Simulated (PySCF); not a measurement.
Precursor series Y CH3-Br. Gas-phase values, no solvent. One relaxed conformer stands for each flexible species; it need not be the lowest.

The dipole moment from two functionals at the same geometries (PBE-D3(BJ)/def2-SVP), both in PySCF: PBE-D3(BJ)/def2-TZVP and B3LYP-D3(BJ)/def2-TZVP. B3LYP has the VWN-RPA correlation part, as in Gaussian. 

| species | B3LYP-D3(BJ)/def2-TZVP (D) |
|---|---|
| 0 of 3 CH3 replaced by Br ([Y(CH3)3]) | 4.77 |
| 2 of 3 CH3 replaced by Br ([Y(CH3)(Br)2]) | 3.16 |
| 3 of 3 CH3 replaced by Br ([Y(Br)3]) | 0.00 |

**Question.** What does PBE-D3(BJ)/def2-TZVP give for each?

**Answer.** 
- 0 of 3 CH3 replaced by Br ([Y(CH3)3]): 4.41
- 2 of 3 CH3 replaced by Br ([Y(CH3)(Br)2]): 3.03
- 3 of 3 CH3 replaced by Br ([Y(Br)3]): 0.00
Over these rows, drawn at random from the members with no instability flagged (it was tested for open shells, ions and some series alone), PBE minus B3LYP-D3(BJ): mean -0.16 D, from -0.37 D to 0.00 D.
